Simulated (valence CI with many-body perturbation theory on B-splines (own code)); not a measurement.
E1 transitions of Cm⁶³⁺

Method: valence CI with perturbative core correlation (CI+MBPT): five valence electrons over a frozen Dirac-Fock core [Ar] 3d10, radial functions for each j: 11 s, 11 p, 10 d, 8 f, 5 g, 2 h, with the one-electron correlation potential Σ1, the two-electron term Σ2, the three-electron term Σ3, Breit, model QED; selected CI, second order for the rest, scaled by the run's own slope (own B-spline code, finite nucleus).

No measured spectrum was set against this ion. As an estimate, large intervals hold to a few tenths of a per cent, small ones and those within an open d or f shell to about a per cent. Among the levels kept, up to 2000 cm⁻¹ of a level comes from second order outside the variational space, and about a tenth of that is noise between levels of different J, which matters for small intervals.

Lines 201 to 250 of 533 in falling wavelength, among levels below 93.865 Ry, chosen from the strongest by gf and those to the six lowest levels. Wavelengths and rates use the calculated energies. Electric multipoles are in the length gauge, E1 and E2 with the static RPA response of the core. Weak lines are less certain than strong ones. Lines between different terms over intervals too small for the method are left out, as are lines whose strength nearly cancels. Where a level lies close to another of its J and parity, the split of strength between their lines is uncertain. The highest levels of a list are the least certain.

Levels are named by their leading jj configuration (3d3/2^4 stands for four electrons in 3d with j = 3/2), which in mixed levels can hold well under half, so a name can repeat and another be missing. Letters in brackets count levels of one name in rising energy.

```csv
λ vac (Å),Upper,Lower,A (s⁻¹),log gf,Branch %
37.99,(4s 4p1/2^2 4d5/2^2) J=5/2,(4s 4p1/2^2 4p3/2 4d5/2) J=3/2 [a],2.08e+11,-0.57,10.3
37.89,(4s^2 4p1/2 4p3/2 4d5/2) J=3/2 [b],(4s^2 4p1/2 4p3/2^2) J=1/2,9.14e+11,-0.10,82.2
37.88,(4s 4p1/2 4p3/2^2 4d5/2) J=3/2 [a],(4s 4p1/2 4p3/2^3) J=3/2 [a],5.06e+11,-0.36,14.9
37.87,(4s^2 4p1/2 4d5/2^2) J=1/2,(4s^2 4p1/2 4p3/2 4d5/2) J=3/2 [b],1.45e+12,-0.20,70.9
37.81,(4s 4p1/2^2 4d3/2 4d5/2) J=3/2 [a],(4s 4p1/2^2 4p3/2 4d3/2) J=1/2 [a],5.22e+11,-0.35,55.0
37.81,(4s 4p1/2^2 4d5/2^2) J=5/2,(4s 4p1/2^2 4p3/2 4d5/2) J=7/2 [a],1.46e+11,-0.73,7.2
37.80,(4s 4p1/2 4p3/2^2 4d5/2) J=5/2 [c],(4s 4p1/2 4p3/2^3) J=5/2,3.08e+11,-0.40,5.8
37.80,(4s^2 4p1/2 4d3/2 4d5/2) J=3/2 [a],(4s^2 4p1/2 4p3/2 4d3/2) J=1/2 [a],2.62e+11,-0.65,22.3
37.79,(4s^2 4p1/2 4d3/2 4d5/2) J=3/2 [a],(4s^2 4p1/2 4p3/2 4d3/2) J=3/2 [a],6.27e+11,-0.27,53.3
37.78,(4s 4p1/2^2 4d5/2^2) J=7/2,(4s 4p1/2^2 4p3/2 4d5/2) J=7/2 [b],3.69e+11,-0.20,16.1
37.76,(4s 4p1/2^2 4p3/2 4d5/2) J=3/2 [b],(4s 4p1/2^2 4p3/2^2) J=1/2,7.52e+11,-0.19,18.6
37.76,(4s 4p1/2^2 4d3/2 4d5/2) J=3/2 [a],(4s 4p1/2^2 4p3/2 4d3/2) J=3/2 [a],2.84e+11,-0.62,29.9
37.66,(4s^2 4p1/2 4p3/2 4d5/2) J=1/2,(4s^2 4p1/2 4p3/2^2) J=1/2,1.21e+12,-0.29,86.7
37.64,(4s^2 4p1/2 4p3/2 4f5/2) J=5/2 [c],(4s^2 4p1/2 4p3/2 4d3/2) J=3/2 [b],9.41e+11,0.08,16.6
37.58,(4s 4p1/2^2 4p3/2 4d5/2) J=5/2 [b],(4s 4p1/2^2 4p3/2^2) J=3/2,1.52e+12,0.29,35.5
37.57,(4s 4p1/2^2 4p3/2 4d5/2) J=7/2 [a],(4s 4p1/2^2 4p3/2^2) J=5/2,9.29e+11,0.20,78.0
37.56,(4s^2 4p1/2 4d3/2 4d5/2) J=1/2,(4s^2 4p1/2 4p3/2 4d3/2) J=1/2 [a],9.02e+11,-0.42,74.6
37.56,(4s 4p1/2 4p3/2^2 4d5/2) J=5/2 [d],(4s 4p1/2 4p3/2^3) J=5/2,1.14e+11,-0.84,1.2
37.49,(4s^2 4p1/2 4p3/2 4f5/2) J=3/2 [b],(4s^2 4p1/2 4p3/2 4d3/2) J=1/2 [b],6.11e+11,-0.29,18.1
37.48,(4s 4p1/2 4p3/2^2 4d5/2) J=5/2 [b],(4s 4p1/2 4p3/2^3) J=3/2 [a],4.80e+11,-0.22,10.2
37.44,(4s 4p1/2^2 4p3/2 4f5/2) J=3/2 [a],(4s 4p1/2^2 4p3/2 4d3/2) J=3/2 [b],2.11e+11,-0.75,17.8
37.41,(4s^2 4p1/2 4p3/2 4d5/2) J=5/2 [b],(4s^2 4p1/2 4p3/2^2) J=5/2,3.23e+11,-0.39,15.2
37.39,(4s^2 4p3/2 4d3/2^2) J=5/2,(4s 4p1/2 4p3/2^3) J=5/2,1.69e+11,-0.67,1.4
37.39,(4s 4p1/2^2 4p3/2 4d5/2) J=3/2 [a],(4s 4p1/2^2 4p3/2^2) J=5/2,1.40e+11,-0.93,12.4
37.34,(4s^2 4p1/2 4p3/2 4f5/2) J=1/2,(4s^2 4p1/2 4p3/2 4d3/2) J=1/2 [b],4.50e+11,-0.73,60.9
37.23,(4s^2 4p1/2 4d5/2^2) J=7/2,(4s^2 4p1/2 4p3/2 4d5/2) J=5/2 [a],8.47e+10,-0.85,3.2
37.17,(4s^2 4p1/2 4p3/2 4d5/2) J=7/2 [b],(4s^2 4p1/2 4p3/2^2) J=5/2,1.64e+12,0.43,100.0
37.00,(4s 4p1/2^2 4d5/2^2) J=5/2,(4s 4p1/2^2 4p3/2 4d5/2) J=5/2 [a],8.51e+11,0.02,42.2
36.99,(4s^2 4p1/2 4d5/2^2) J=3/2,(4s^2 4p1/2 4p3/2 4d5/2) J=5/2 [a],2.32e+11,-0.72,10.5
36.97,(4s 4p1/2^2 4d5/2^2) J=3/2,(4s 4p1/2^2 4p3/2 4d5/2) J=3/2 [a],5.28e+11,-0.36,27.4
36.93,(4s^2 4p3/2^2 4d5/2) J=3/2,(4s^2 4p3/2^3) J=3/2,1.64e+12,0.13,90.7
36.91,(4s^2 4p1/2 4d5/2^2) J=5/2,(4s^2 4p1/2 4p3/2 4d5/2) J=5/2 [a],9.47e+11,0.06,48.3
36.84,(4s 4p1/2 4p3/2^2 4d5/2) J=3/2 [b],(4s 4p1/2 4p3/2^3) J=3/2 [a],9.77e+11,-0.10,23.8
36.81,(4s^2 4p1/2 4d3/2 4f5/2) J=1/2,(4s^2 4p1/2 4d3/2^2) J=1/2,6.75e+11,-0.56,72.2
36.76,(4s^2 4p1/2 4p3/2 4d5/2) J=3/2 [b],(4s^2 4p1/2 4p3/2^2) J=5/2,1.48e+11,-0.92,13.3
36.72,(4s^2 4p1/2 4p3/2 4f7/2) J=7/2 [a],(4s^2 4p1/2 4p3/2 4d3/2) J=5/2 [b],8.59e+11,0.14,25.9
36.70,(4s^2 4p1/2 4d3/2 4f7/2) J=5/2 [a],(4s^2 4p1/2 4d3/2^2) J=3/2,1.87e+11,-0.65,6.6
36.68,(4s^2 4p1/2 4d5/2^2) J=3/2,(4s^2 4p1/2 4p3/2 4d5/2) J=3/2 [a],1.04e+12,-0.08,46.8
36.65,(4s^2 4p1/2 4d5/2^2) J=9/2,(4s^2 4p1/2 4p3/2 4d5/2) J=9/2,3.61e+11,-0.14,17.5
36.58,(4s 4p1/2^2 4d3/2 4d5/2) J=5/2 [b],(4s 4p1/2^2 4p3/2 4d3/2) J=5/2 [a],1.37e+11,-0.78,13.9
36.58,(4s^2 4p1/2 4p3/2 4d5/2) J=5/2 [b],(4s^2 4p1/2 4p3/2^2) J=3/2,1.78e+12,0.33,83.9
36.49,(4s 4p1/2^2 4p3/2 4d5/2) J=7/2 [b],(4s 4p1/2^2 4p3/2^2) J=5/2,6.23e+11,0.00,16.0
36.41,(4s 4p1/2^2 4p3/2 4f5/2) J=7/2 [a],(4s 4p1/2^2 4p3/2 4d3/2) J=7/2,1.25e+11,-0.70,9.1
36.35,(4s 4p1/2 4p3/2^2 4d5/2) J=5/2 [c],(4s 4p1/2 4p3/2^3) J=3/2 [a],1.15e+12,0.13,21.5
36.35,(4s^2 4p3/2^2 4d5/2) J=5/2 [b],(4s^2 4p3/2^3) J=3/2,2.18e+12,0.41,90.8
36.23,(4s 4p1/2^2 4p3/2 4f5/2) J=5/2 [a],(4s^2 4p3/2^3) J=3/2,3.45e+11,-0.39,23.3
36.19,(4s^2 4p1/2 4d3/2 4f5/2) J=5/2 [a],(4s^2 4p1/2 4d3/2^2) J=5/2,5.02e+11,-0.23,28.1
36.17,(4s 4p1/2^2 4d5/2^2) J=9/2,(4s 4p1/2^2 4p3/2 4d5/2) J=9/2,3.54e+11,-0.16,16.6
36.15,(4s^2 4p1/2 4d3/2 4f5/2) J=5/2 [b],(4s^2 4p1/2 4d3/2^2) J=3/2,8.13e+11,-0.02,8.1
36.05,(4s 4p1/2^2 4p3/2 4f7/2) J=7/2 [a],(4s 4p1/2^2 4p3/2 4d3/2) J=5/2 [b],4.08e+11,-0.20,24.1
```

Timing: a run of the calculation behind this took 5.5 min on one thread of Arm Neoverse V1. The host was shared with other jobs, which can slow a run.
